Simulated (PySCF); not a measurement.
## Calculated properties of `C[S@+]([AlH3-])CS(C)(=O)=O`

Species: C3H11AlO2S2.
Cartesian coordinates in Å at the PBE0-D3(BJ)/def2-SVP level; atoms count from 1:
```xyz
19
C3H11AlO2S2 angstrom
C     -1.4016    1.5135   -0.9802
S     -1.1320   -0.2754   -0.9832
Al    -2.8948   -1.0593    0.5937
C      0.2265   -0.4494    0.1862
S      1.7815    0.1425   -0.5381
C      2.9997   -0.3512    0.6634
O      1.7247    1.6029   -0.5523
O      2.0142   -0.6091   -1.7615
H     -1.6183    1.8587    0.0402
H     -2.2741    1.6821   -1.6253
H     -0.5137    2.0127   -1.3862
H     -2.5217    0.0025    1.7450
H     -4.1982   -0.7936   -0.2909
H     -2.3263   -2.5461    0.7829
H      0.0214    0.1018    1.1168
H      0.3246   -1.5263    0.3887
H      3.9512    0.0215    0.2590
H      3.0208   -1.4458    0.7337
H      2.7854    0.1251    1.6282
```

Some functional groups and rings: sulfone.

From PBE0-D3(BJ)/def2-SVP geometry optimisation, gas phase (PySCF):

```yaml
Point_group: C1
Rotational_constants_A_B_C: 2.281, 0.650, 0.598 GHz
```

CAM-B3LYP/def2-SVPD ground state, ΔSCF and vertical TDDFT (core frozen in the response) (PySCF):

```yaml
Dipole_moment: 3.65 D
HOMO_energy: -9.30 eV
LUMO_energy: 0.38 eV
HOMO–LUMO_gap: 9.68 eV
Lowest_singlet_excitation: 6.43 eV (193 nm, f = 0.005)
Strongest_line_among_the_10_lowest_singlet_transitions: S7 at 7.50 eV (165 nm, f = 0.085)
Lowest_triplet_excitation_Tamm–Dancoff: 5.92 eV
Static_isotropic_polarisability: 118.6 au
Vertical_ionisation_energy: 10.16 eV
Electronic_spatial_extent_⟨r²⟩_about_the_centre_of_nuclear_charge: 1996 bohr²
```

**HF/pcSseg-1 ground state and GIAO shieldings, non-relativistic (PySCF)**

```yaml
13C_chemical_shifts_computed_TMS_as_zero_by_class: 53.4 (C4), 40.5 (C6), 20.5 (C1) ppm
1H_chemical_shifts_computed_TMS_as_zero_by_class: 3.71 (H12/H13/H14), 3.06 (H15), 3.05 (H16), 2.71 (H17/H18/H19), 2.69 (H9/H10/H11) ppm
Isotropic_shieldings_of_nuclei_other_than_C_and_H_by_class: 156 (O7), 164 (O8), 457 (Al3), 224 (S5), 629 (S2) ppm
```

Monoisotopic mass from the formula: 170.0016 u.

The ΔSCF ionisation energy exceeds −ε(HOMO) by 0.86 eV with CAM-B3LYP. The vertical singlet–triplet gap S1 − T1 is 0.51 eV (TDDFT singlet less Tamm–Dancoff triplet; S1: HOMO−2→LUMO+1, weight 0.62; T1: HOMO−2→LUMO+1, weight 0.58). A dipole of 3.65 D is allowed in C1, and pure rotational transitions are dipole-allowed. With B = h/(8π²I), that is 505.379 GHz u Å² over I, the principal moments of inertia are 221.6, 777.3 and 845.1 u Å² (most abundant isotopes); the inertial defect Ic − Ia − Ib is -153.8 u Å² (zero for a rigid planar frame, negative otherwise). In atomic units the dipole is 1.44 e·bohr (1 au = 2.5417 D). The polarisability is 17.57 Å³ as a volume (1 au = 0.148185 Å³), or 1.32 au for each of the 90 electrons.

One conformer (not necessarily the lowest) at the PBE0-D3(BJ)/def2-SVP geometry, without solvent or vibrations. NMR classes are plain means over equivalent atoms (diastereotopic ones count apart unless rotation or inversion swaps them), as if these changed places fast; in this geometry the members of some classes differ.

Wall times with 19 atoms in the input: HF/pcSseg-1 NMR shielding, 22 s; PBE0-D3(BJ)/def2-SVP geometry optimisation, 3.6 min; TDDFT CAM-B3LYP/def2-SVPD, 10 min. They ran on one thread of Arm Neoverse V1. Each time covers all that its run computed. The hosts were shared with other jobs, which can slow a run.
